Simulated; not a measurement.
The numbers below are computed, except where a source is named.
The terbium ion Tb2+, configuration [Xe] 4f9.

Level of theory: Dirac Kohn-Sham, PBE, spin-unpolarised, spherical densities, point nucleus; open shells are shared between the two j in proportion to 2j + 1 (a radial shooting solver on a logarithmic mesh with Libxc functionals).

Energy parts (eV):
part                      energy
total                 -318869.03
kinetic                348790.46
electron-nucleus      -784167.88
Hartree                123500.29
exchange-correlation    -6991.91

Orbitals (lengths in bohr, moments of r in powers of bohr):
orbital     occ.  eigenvalue (eV)   <1/r>  small-component weight
1s1/2          2        -51819.78   73.13                5.88e-02
2s1/2          2        -8596.953   17.48                1.30e-02
2p1/2          2        -8169.653   17.45                1.31e-02
2p3/2          4        -7423.020   15.35                1.21e-02
3s1/2          2        -1917.357   6.379                4.14e-03
3p1/2          2        -1731.728   6.293                4.08e-03
3p3/2          4        -1577.588   5.760                3.81e-03
3d3/2          4        -1258.140   5.640                3.69e-03
3d5/2          6        -1224.513   5.508                3.61e-03
4s1/2          2        -390.7549   2.664                1.32e-03
4p1/2          2        -318.0515   2.556                1.24e-03
4p3/2          4        -283.7531   2.374                1.14e-03
4d3/2          4        -164.1301   2.153                9.70e-04
4d5/2          6        -157.9372   2.108                9.43e-04
5s1/2          2         -61.3264   1.004                2.70e-04
5p1/2          2         -41.7929  0.8813                2.12e-04
5p3/2          4         -37.3821  0.8176                1.87e-04
4f5/2    3.85714         -17.2467   1.524                5.39e-04
4f7/2    5.14286         -16.4587   1.501                5.26e-04
6s1/2          0         -14.3264  0.3694                4.43e-05
5d3/2          0         -13.7710  0.5222                7.62e-05
5d5/2          0         -13.4539  0.5101                7.28e-05

The highest occupied level is 4f7/2 at -16.459 eV. Summed over all electrons, <r^2> = 38.91 bohr^2, which gives a Langevin (diamagnetic) susceptibility term of -30.8 x 10^-6 cm^3/mol. For comparison, the ionisation energy in NIST's Atomic Spectra Database is 21.82 eV (semi-empirical). In exact Kohn-Sham theory the highest level is minus the ionisation energy, but local and semilocal functionals leave it too shallow, through self-interaction and a potential that decays too fast; potentials with the right tail come closer. The density falls to 0.001 e/bohr^3 at r = 3.43 bohr.

Beside tabulated values, note that spin-unpolarised runs miss the spin-polarisation part of the exchange energy of open shells.

The calculation behind this took 0.24 s on one thread of Arm Neoverse N1. The host was shared with other jobs, which can slow a run.
